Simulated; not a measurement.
Results of a calculation; reference values are marked as such.
The hassium ion Hs2+, configuration [Rn] 5f14 6d5 7s1.

Level of theory: Dirac Kohn-Sham, PBE, spin-unpolarised, spherical densities, point nucleus; open shells fill j = l - 1/2 first (a radial shooting solver on a logarithmic mesh with Libxc functionals).

Energy parts (eV):
| part | energy |
|---|---|
| total | -1169109.16 |
| kinetic | 1633036.63 |
| electron-nucleus | -3203979.79 |
| Hartree | 419634.14 |
| exchange-correlation | -17800.14 |

Orbitals (lengths in bohr, moments of r in powers of bohr):
orbital,occ.,eigenvalue (eV),<1/r>,small-component weight
1s1/2,2,-174515.1,173.9,1.90e-01
2s1/2,2,-34849.80,45.85,4.63e-02
2p1/2,2,-33720.51,45.50,4.65e-02
2p3/2,4,-24853.46,27.52,3.59e-02
3s1/2,2,-9242.535,16.13,1.62e-02
3p1/2,2,-8740.665,15.95,1.61e-02
3p3/2,4,-6613.565,11.16,1.30e-02
3d3/2,4,-5893.850,11.06,1.29e-02
3d5/2,6,-5515.762,10.30,1.22e-02
4s1/2,2,-2591.595,6.859,6.23e-03
4p1/2,2,-2357.717,6.716,6.11e-03
4p3/2,4,-1760.781,5.085,4.91e-03
4d3/2,4,-1414.784,4.917,4.68e-03
4d5/2,6,-1315.225,4.647,4.43e-03
4f5/2,6,-860.1105,4.427,4.08e-03
4f7/2,8,-831.2898,4.326,3.97e-03
5s1/2,2,-655.9366,3.144,2.29e-03
5p1/2,2,-555.6566,3.019,2.18e-03
5p3/2,4,-390.2965,2.387,1.69e-03
5d3/2,4,-249.3492,2.177,1.46e-03
5d5/2,6,-225.6124,2.065,1.36e-03
5f5/2,6,-63.1812,1.648,9.11e-04
5f7/2,8,-58.6967,1.603,8.72e-04
6s1/2,2,-123.1540,1.355,6.28e-04
6p1/2,2,-89.8301,1.231,5.32e-04
6p3/2,4,-59.1565,0.9597,3.56e-04
6d3/2,4,-23.8699,0.6967,1.87e-04
6d5/2,1,-21.6461,0.6505,1.64e-04
7s1/2,1,-23.6256,0.5100,1.05e-04

The highest occupied level is 6d5/2 at -21.646 eV. For comparison, the ionisation energy in NIST's Atomic Spectra Database is 29.3 eV (semi-empirical). In exact Kohn-Sham theory the highest level is minus the ionisation energy, but local and semilocal functionals leave it too shallow, through self-interaction and a potential that decays too fast; potentials with the right tail come closer.

Beside tabulated values, note that spin-unpolarised runs miss the spin-polarisation part of the exchange energy of open shells.

Run time: the run behind this took 0.29 s (wall time) on one thread (processor not recorded).
